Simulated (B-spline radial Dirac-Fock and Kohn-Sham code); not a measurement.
**Two-hole binding energies of At⁵⁶⁺**

System: At⁵⁶⁺, [Ar] 3d10 4s1.

These are calculated numbers from an atomic code on a B-spline grid; the model is ΔSCF Dirac-Fock with Breit, self-energy and vacuum polarisation, finite nucleus, configuration average. U is the two-hole binding energy less the two single-hole energies, the effective repulsion of the holes after relaxation. Each two-hole energy is an average over J within one jj subconfiguration.

```tsv
holes	E(a) (eV)	E(b) (eV)	E(ab) (eV)	U (eV)
1s⁻¹ 3d3/2⁻¹	99073.3	6013.1	105287.5	201.1
2s⁻²	20760.2	20760.2	41877.9	357.5
2s⁻¹ 2p1/2⁻¹	20760.2	20067.3	41172.3	344.8
2p1/2⁻²	20067.3	20067.3	40578.2	443.6
2s⁻¹ 2p3/2⁻¹	20760.2	17482.8	38561.2	318.2
2s⁻¹ 3p3/2⁻¹	20760.2	6481.0	27417.0	175.8
2s⁻¹ 3d3/2⁻¹	20760.2	6013.1	26966.7	193.5
2s⁻¹ 3d5/2⁻¹	20760.2	5883.3	26830.9	187.5
2p1/2⁻¹ 3d5/2⁻¹	20067.3	5883.3	26142.6	192.0
2p3/2⁻¹ 3p1/2⁻¹	17482.8	7098.7	24773.5	191.9
2p3/2⁻¹ 3d3/2⁻¹	17482.8	6013.1	23691.6	195.8
3p3/2⁻²	6481.0	6481.0	13097.6	135.6
3d3/2⁻²	6013.1	6013.1	?	?
3d3/2⁻¹ 3d5/2⁻¹	6013.1	5883.3	12051.8	155.4
```

Problem. Give the missing two-hole energy and U.

Solution. E(ab) = 12182.3 eV and U = 156.2 eV.
